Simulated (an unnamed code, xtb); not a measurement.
System: InI, charge 0, multiplicity 1. SMILES: [In][I]

Atoms: In1, I2. Bonds: In1-I2.

Optimised bond lengths (Å) and angles (degrees) at several levels: GFN-FF with xtb; B3LYP-D3(BJ)/def2-TZVP with the unnamed code; PBE0/def2-TZVP with the unnamed code.

```
coordinate  GFN-FF  B3LYP-D3(BJ)/def2-TZVP  PBE0/def2-TZVP
----------  ------  ----------------------  --------------
In1-I2       2.650              (withheld)           2.772
```

Task: Fill in the missing entries.

Result: 
- In1-I2, B3LYP-D3(BJ)/def2-TZVP: 2.804
